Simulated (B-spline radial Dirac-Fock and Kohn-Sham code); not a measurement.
## Form factor and incoherent scattering function of Lr⁷⁴⁺

System: the Lr⁷⁴⁺ ion, configuration 1s2 2s2 2p6 3s2 3p6 3d10 4s1.

Level of theory: configuration-average Dirac-Fock orbitals; an atomic code on a B-spline grid. f₀ is the Fourier transform of the spherical electron density, S the Waller-Hartree incoherent function, and s = sin θ/λ. The electron scattering factor follows from the Mott-Bethe formula f_e = 0.023934 Å⁻¹·(Z − f₀)/s².

```csv
s (Å⁻¹),f₀,S,f_e (Å)
0,29.000,0.000,–
0.03,28.997,0.003,1967.975
0.04,28.995,0.005,1107.016
0.06,28.990,0.010,492.045
0.07,28.986,0.014,361.520
0.09,28.977,0.023,218.724
0.11,28.966,0.035,146.441
0.14,28.944,0.057,90.431
0.18,28.908,0.093,54.732
0.23,28.850,0.152,33.548
0.29,28.762,0.240,21.127
0.37,28.614,0.387,13.005
0.47,28.381,0.616,8.085
0.59,28.035,0.948,5.154
0.75,27.466,1.478,3.214
0.96,26.556,2.288,1.985
1.21,25.272,3.363,1.271
1.54,23.342,4.877,0.804
1.95,20.760,6.795,0.518
2.47,17.507,9.166,0.335
3.13,13.832,11.896,0.218
3.96,10.284,14.749,0.142
5.02,7.452,17.637,0.091
```

f₀ starts at the number of electrons, 29, and has fallen to half at s ≈ 3.01 Å⁻¹. The sum of ⟨r²⟩ over the electrons is 0.3869 bohr². For an ion f_e diverges as s goes to zero, because of the net charge.

Values without a named source are computed, but for edge energies of neutral atoms, which are taken from tables.
